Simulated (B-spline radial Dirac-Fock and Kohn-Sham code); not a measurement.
**The M5-N45N45 Auger spectrum of Cf¹³⁺**

System: the Cf¹³⁺ ion in the configuration 1s2 2s2 2p6 3s2 3p6 3d10 4s2 4p6 4d10 4f14 5s2 5p6 5d10 5f3 6s2 6p2.

Input file task.json (cfg lists n, l and occupation; rrms is the nuclear radius in fm):

```json
{"items": [{
  "Z": 98,
  "q": 13,
  "cfg": [[1, 0, 2], [2, 0, 2], [2, 1, 6], [3, 0, 2], [3, 1, 6], [3, 2, 10], [4, 0, 2], [4, 1, 6], [4, 2, 10], [4, 3, 14], [5, 0, 2], [5, 1, 6], [5, 2, 10], [5, 3, 3], [6, 0, 2], [6, 1, 2]],
  "A": 251,
  "rrms": 5.8435,
  "do": ["binding", "quiet", "double"]
}]}
```

Command: `python xray_run.py task.json out`

Level of theory: relaxed Dirac-Fock hole states (ΔSCF) with Breit and QED corrections and a finite nucleus; an atomic code on a B-spline grid. The two-hole levels come from diagonalising the Coulomb interaction among the jj configurations; intensities are independent-particle Coulomb rates. Kinetic energies are from the vacuum level. Correlation energy is missing from these numbers. Open outer shells are spectators and are not coupled to the holes.

```
kinetic energy (eV)  J  leading jj holes (weight)  leading LS term (weight)  intensity (%)
             1942.7  0                N4N4 (0.99)                ³P0 (0.53)            0.2
             1955.7  2                N4N4 (1.00)                ³F2 (0.63)            0.5
             2010.4  4                N4N5 (1.00)                ¹G4 (0.85)           21.4
             2011.3  1                N4N5 (1.00)                ³P1 (1.00)            6.4
             2013.5  2                N4N5 (1.00)                ³P2 (0.51)            9.9
             2018.7  3                N4N5 (1.00)                ³F3 (1.00)           10.4
             2062.0  0                N5N5 (0.99)                ¹S0 (0.53)            5.6
             2072.9  2                N5N5 (1.00)                ¹D2 (0.49)           18.9
             2077.5  4                N5N5 (1.00)                ³F4 (0.85)           26.7
```

The strongest line, by its leading LS label ³F4, lies at 2077.5 eV. The mean weight of the leading component is 1.00 in jj and 0.71 in LS coupling, so jj labels describe these levels better.

Values without a named source are computed, but for edge energies of neutral atoms, which are taken from tables.
